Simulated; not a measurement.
Results of a calculation; reference values are marked as such.
Exchange energies: the exact (Fock) value of the Kohn-Sham orbitals and density-functional approximations, in hartree. Species: Am [Rn] 5f7 7s2; H 1s1. Code: a radial shooting solver on a logarithmic mesh with Libxc functionals. Model: non-relativistic Kohn-Sham, exchange-only PBE, spin-polarised, spherical densities, point nucleus. Every spin shell is full or empty, so the densities are truly spherical. Functionals are evaluated on that one density, not self-consistently.

functional	Am	H
exact	-454.699	-0.305509
LDA	-438.73	-0.26281
PBE	-453.22	-0.30082
PW91	-454.92	-0.30175
WC	-452.11	-0.29460
AM05	-439.49	-0.27268
SOGGA	-447.08	-0.28680
G96	-456.88	-0.30551
TPSS	-452.60	-0.30640
revTPSS	-450.68	-0.30626
r2SCAN	-453.70	-0.30638
Tao-Mo	-450.97	-0.30669
TASK	-446.92	-0.30638

Time and hardware: of two timed runs behind this, the shorter took 0.05 s of wall time and the longer 0.32 s, on one thread (processor not recorded).
